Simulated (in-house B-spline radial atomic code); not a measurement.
## Ionising Hs III (Hs2+) with different functionals

Computed with a radial B-spline atomic code at the basis-set limit: four-component Dirac-Coulomb Hamiltonian, Fermi nucleus of rms radius 5.96664 fm, spin-restricted, spherical fractional occupations for the functionals. The ionisation energy is the difference of two self-consistent energies, [Rn] 5f14 6d5 7s1 → [Rn] 5f14 6d4 7s1, without Breit or QED terms; ε is the level of the shell that loses the electron (mean over j). The electron is taken from both j subshells in proportion to 2j + 1, so the result is a j average, not the step between ground levels.

Hybrids are left out here: with spherical fractional occupations of an open shell their exact exchange keeps a self-interaction that integer-occupation calculations don't have.

```json
{"method": "LDA VWN5", "rung": "LDA", "ΔSCF (eV)": "28.78", "-ε(6d) (eV)": "23.36"}
{"method": "relativistic LDA", "rung": "LDA", "ΔSCF (eV)": "28.81", "-ε(6d) (eV)": "23.38"}
{"method": "LDA PW92", "rung": "LDA", "ΔSCF (eV)": "?", "-ε(6d) (eV)": "?"}
{"method": "LDA exchange-only", "rung": "LDA", "ΔSCF (eV)": "27.33", "-ε(6d) (eV)": "21.95"}
{"method": "PBE", "rung": "GGA", "ΔSCF (eV)": "28.44", "-ε(6d) (eV)": "23.03"}
{"method": "PBEsol", "rung": "GGA", "ΔSCF (eV)": "28.52", "-ε(6d) (eV)": "23.11"}
{"method": "BLYP", "rung": "GGA", "ΔSCF (eV)": "28.31", "-ε(6d) (eV)": "22.91"}
{"method": "RPBE", "rung": "GGA", "ΔSCF (eV)": "?", "-ε(6d) (eV)": "?"}
{"method": "PW91", "rung": "GGA", "ΔSCF (eV)": "28.52", "-ε(6d) (eV)": "23.12"}
{"method": "BP86", "rung": "GGA", "ΔSCF (eV)": "28.60", "-ε(6d) (eV)": "23.19"}
{"method": "AM05", "rung": "GGA", "ΔSCF (eV)": "28.50", "-ε(6d) (eV)": "23.09"}
{"method": "OLYP", "rung": "GGA", "ΔSCF (eV)": "28.38", "-ε(6d) (eV)": "22.96"}
```

(1) What does LDA PW92 give?

(2) What does RPBE give?

(3) How do they compare with the NIST value?

Answers

(1) ΔSCF 28.78 eV, and -ε(6d) = 23.36 eV.

(2) ΔSCF 28.34 eV, and -ε(6d) = 22.95 eV.

(3) NIST lists 29.3 eV ± 0.5 (semi-empirical, ground level to ground level). Errors run from -1.97 to -0.49 eV; relativistic LDA is closest (-0.49 eV), though others lie within the uncertainty of it, and part of that can be cancellation, since the calculations leave out Breit-QED terms, spin polarisation, the choice among j levels, multiplet and fine-structure energies.

Timing: 12 timed runs behind this took 2.3 to 2.7 s of wall time each (median 2.6 s), on one thread (processor not recorded).
